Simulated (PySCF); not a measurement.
C5H6O2, SMILES C(C=O)C1COC=1. Atoms are numbered in the order given.

```xyz
13

O      2.6938     0.6447    -0.7778
C      1.9267    -0.1212    -0.2637
C      0.9525     0.2433     0.8372
C     -0.4419    -0.0297     0.4187
C     -1.4201    -0.9211     0.6621
O     -2.3622    -0.4505    -0.2129
C     -1.3971     0.5695    -0.5842
H      1.8576    -1.1915    -0.5950
H      1.1920    -0.3758     1.7191
H      1.1152     1.3006     1.1005
H     -1.6176    -1.7906     1.2941
H     -1.7892     1.5749    -0.3650
H     -1.1309     0.4841    -1.6495
```

The structure is a stationary point at PBE0-D3(BJ)/def2-SVP. This is a generated structure with no PubChem entry under its InChIKey; it may be hypothetical. One conformer was computed; it need not be the lowest.

Computed with TDDFT-PBE/def2-SVPD (PySCF 2.14.0).

Vertical excitations. Isolated molecule, no solvent.

```csv
state,energy (eV),λ (nm),f,main pairs
S1,3.53,351,0.036,HOMO→LUMO 97 %
S2,4.27,291,0.003,HOMO−1→LUMO 98 %
S3,5.35,232,0.067,"HOMO→LUMO+1 54 %, HOMO−1→LUMO+1 37 %"
S4,5.56,223,0.004,HOMO→LUMO+2 92 %
S5,5.72,217,0.001,HOMO→LUMO+3 96 %
S6,6.12,203,0.048,"HOMO−1→LUMO+1 39 %, HOMO→LUMO+5 22 %, HOMO→LUMO+1 22 %, HOMO→LUMO+4 7 %"
S7,6.15,202,0.015,HOMO→LUMO+4 91 %
S8,6.24,199,0.005,"HOMO−2→LUMO 74 %, HOMO−3→LUMO 24 %"
S9,6.28,198,0.004,"HOMO−3→LUMO 54 %, HOMO−1→LUMO+2 25 %, HOMO−2→LUMO 18 %"
S10,6.36,195,0.013,"HOMO→LUMO+5 48 %, HOMO−1→LUMO+2 20 %, HOMO−1→LUMO+1 10 %, HOMO→LUMO+1 9 %"
T1,3.07,403,0,HOMO→LUMO 97 %
T2,3.74,331,0,HOMO−1→LUMO 92 %
T3,4.21,295,0,HOMO→LUMO+1 85 %
T4,5.42,229,0,"HOMO−1→LUMO+1 74 %, HOMO→LUMO+2 20 %"
```
Triplets are in the Tamm–Dancoff approximation, which puts them higher than full response would, so one can lie above its singlet here.
